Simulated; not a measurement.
Reaction (substitution at a C–Si bond): `C[SiH2][O][ZnH]` + `C[CH2][Al]([OH])[SH]` → `C[CH2][Al]([SH])[O]C` + `[SiH3][O][ZnH]`

Isolated molecules relaxed with PBE0-D4/def2-TZVP; ΔE leaves out vibrations. CCSD(T)/CBS adds triple-zeta CCSD(T) − MP2 to the extrapolated MP2 energy (def2 sets, frozen cores). DFT in def2-TZVPP. B3LYP here is the variant with VWN-RPA as its local correlation; programs differ in this. Scalar relativity is left out up to krypton. One conformer a species, not always the lowest.

`C[SiH2][O][ZnH]`:

Cartesian coordinates in Å:
```
C -0.674 1.074 -1.247
Si -0.255 0.396 0.437
O 0.641 -0.950 0.300
Zn 1.452 -2.281 1.125
H -1.277 1.981 -1.154
H 0.233 1.324 -1.803
H -1.242 0.345 -1.830
H -1.521 0.113 1.181
H 0.481 1.440 1.215
H 2.164 -3.442 1.777
```

`C[CH2][Al]([OH])[SH]`:

Z-matrix (Å, degrees):
```
C
C 1 1.529
H 1 1.093 2 111.8
H 1 1.094 2 111.9 3 -120.2
H 1 1.093 2 111.7 3 119.6
Al 2 1.945 1 115.0 3 -59.9
H 2 1.097 1 110.5 3 62.4
H 2 1.097 1 110.5 3 177.9
S 6 2.195 2 119.0 1 -1.2
O 6 1.694 2 119.9 1 178.8
H 9 1.344 6 94.2 2 -179.9
H 10 0.955 6 125.8 2 179.9
```

`C[CH2][Al]([SH])[O]C`:

```xyz
15

C     2.045    1.856    0.164
C     0.875    1.193    0.890
Al   -0.081   -0.144   -0.150
S     0.555   -0.590   -2.202
O    -1.395   -0.962    0.513
C    -2.310   -1.941    0.132
H     2.801    1.126   -0.139
H     2.547    2.598    0.792
H     1.720    2.370   -0.745
H     1.218    0.715    1.816
H     0.148    1.947    1.216
H    -0.405   -1.514   -2.387
H    -2.238   -2.807    0.799
H    -2.150   -2.296   -0.895
H    -3.331   -1.550    0.196
```

`[SiH3][O][ZnH]`:

Cartesian coordinates in Å:
```
Si -0.073 -0.956 0.635
O -0.289 0.537 0.053
Zn 0.058 1.819 -1.106
H -0.210 -1.988 -0.435
H -1.087 -1.244 1.686
H 1.281 -1.115 1.240
H 0.320 2.947 -2.073
```

CCSD(T)/CBS gives +25.9 kcal/mol.

(1) Another level gave +24.5 kcal/mol. Which?
A. HF/def2-TZVPP
B. r2SCAN/def2-TZVPP
C. B3LYP/def2-TZVPP
D. CCSD/def2-TZVPP

Largest T1 diagnostic among the species: 0.016.

Answers

(1) D. CCSD/def2-TZVPP 24.5, HF/def2-TZVPP 21.2, B3LYP 23.4, r2SCAN 25.7 kcal/mol.

In def2-TZVPP, CCSD(T) changes the Hartree–Fock value by +3.7 kcal/mol (the triples alone add +0.3 kcal/mol) and MP2 by +5.3 kcal/mol.

Wall times of runs on species here (7 to 15 atoms): PBE0-D4/def2-TZVPP single point (4 runs), 1.2 to 4.6 s each on 2 to 4 threads, plus one NVIDIA H100 GPU for 2 of the runs; CCSD(T)/def2-TZVPP single point (2 runs), 3.9 to 9 s each on one NVIDIA H100 GPU, with 2 threads; PBE0-D4/def2-TZVP relaxation (4 runs), 16 to 59 s each on 2 to 4 threads, plus one NVIDIA H100 GPU for 3 of the runs; PBE0-D4/def2-TZVP vibrational analysis (3 runs), 38 s to 2.3 min each on 2 to 4 threads, plus one NVIDIA H100 GPU for 2 of the runs. The processor was AMD EPYC 7R13 (where recorded). Some hosts and some GPUs were shared, so the times are rough. The program was a development build.
